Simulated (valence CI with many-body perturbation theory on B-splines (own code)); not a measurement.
Results of a calculation; reference values are marked as such.
Level structure of No XXII

Method: configuration interaction combined with many-body perturbation theory (CI+MBPT): three valence electrons over a frozen Dirac-Fock core [Xe] 4f14 5d10, a basis of 8 s, 8 p, 9 d, 9 f, 6 g, 3 h, 2 i functions for each j, with the one-electron correlation potential Σ1 (screened to all orders), the two-electron term Σ2, the three-electron term Σ3, Breit, model QED; selected single and double excitations, second order for the rest, scaled by the run's own slope (own B-spline code, finite nucleus).

No measured spectrum was set against this ion. As an estimate, terms of the open shell hold to a few per cent of their energy, and close levels can change places; configurations with another count of f electrons can be misplaced by thousands of cm⁻¹. Core correlation moves these levels by up to 12000 cm⁻¹, and in measured spectra 5 to 20 % of such shifts remained as error; rates that hang on mixing are uncertain with them.

Levels 46 to 66 of 66, with energies above the lowest level, (5f5/2 6s^2) J=5/2. "Leading %" is the weight of the configuration and term that name the level; weights of strongly mixed levels are sums over their largest components and can fall short. In the jj column 3d3/2^4 stands for four electrons in 3d with j = 3/2.

| No. | Configuration | Term | J | E (cm⁻¹) | Leading % | Leading jj | Second component |
| --- | --- | --- | --- | --- | --- | --- | --- |
| 46 | 5f3 | 4D° | 3/2 | 300310 | 42 | 5f5/2^2 5f7/2 (84 %) | 32 % 5f3 2D° |
| 47 | 5f3 | 4D° | 5/2 | 300900 | 40 | 5f5/2^2 5f7/2 (91 %) | 36 % 5f3 2D° |
| 48 | 5f3 | 2K° | 13/2 | 302970 | 58 | 5f5/2 5f7/2^2 (75 %) | 36 % 5f3 4I° |
| 49 | 5f3 | 4F° | 9/2 | 303050 | 38 | 5f5/2^2 5f7/2 (53 %) | 24 % 5f3 2H° |
| 50 | 5f3 | 4G° | 9/2 | 311860 | 44 | 5f5/2 5f7/2^2 (85 %) | 36 % 5f3 2H° |
| 51 | 5f.6s.6p | 2G | 9/2 | 312470 | 35 | 5f7/2 6s 6p1/2 (98 %) | 34 % 5f.6s.6p 4G |
| 52 | 5f3 | 2G° | 7/2 | 313550 | 46 | 5f5/2 5f7/2^2 (96 %) | 42 % 5f3 4F° |
| 53 | 5f3 | 2L° | 15/2 | 313790 | 52 | 5f5/2 5f7/2^2 (55 %) | 46 % 5f3 4I° |
| 54 | 5f3 | 2H° | 11/2 | 316050 | 72 | 5f5/2 5f7/2^2 (77 %) | 17 % 5f3 2I° |
| 55 | 5f3 | 2D° | 3/2 | 316900 | 34 | 5f5/2 5f7/2^2 (88 %) | 29 % 5f3 4S° |
| 56 | 5f.6s.6p | 2D | 5/2 | 317080 | 41 | 5f7/2 6s 6p1/2 (94 %) | 37 % 5f.6s.6p 2F |
| 57 | 5f.6s.6p | 2G | 7/2 | 319000 | 49 | 5f7/2 6s 6p1/2 (97 %) | 25 % 5f.6s.6p 2F |
| 58 | 5f3 | 2D° | 5/2 | 322960 | 73 | 5f5/2 5f7/2^2 (94 %) | 16 % 5f3 4F° |
| 59 | 5f3 | 2H° | 9/2 | 326590 | 57 | 5f5/2 5f7/2^2 (75 %) | 17 % 5f3 4G° |
| 60 | 5f3 | 4G° | 11/2 | 327790 | 49 | 5f5/2 5f7/2^2 (90 %) | 31 % 5f3 2I° |
| 61 | 5f3 | 2P° | 1/2 | 327890 | 54 | 5f5/2 5f7/2^2 (96 %) | 45 % 5f3 4D° |
| 62 | 5f3 | 4D° | 7/2 | 328450 | 82 | 5f5/2 5f7/2^2 (57 %) | 10 % 5f3 2F° |
| 63 | 5f3 | 2I° | 13/2 | 331810 | 89 | 5f5/2 5f7/2^2 (97 %) | 10 % 5f3 2K° |
| 64 | 5f3 | 2D° | 3/2 | 333920 | 46 | 5f5/2 5f7/2^2 (91 %) | 34 % 5f3 4D° |
| 65 | 5f3 | 2L° | 17/2 | 335230 | 100 | 5f5/2 5f7/2^2 (100 %) |  |
| 66 | 5f3 | 2F° | 5/2 | 339330 | 50 | 5f5/2 5f7/2^2 (95 %) | 32 % 5f3 4D° |

Cost: the calculation behind this took 2.8 min of wall time on one thread of Intel Xeon at 2.3 GHz. The host was shared with other jobs, which can slow a run.
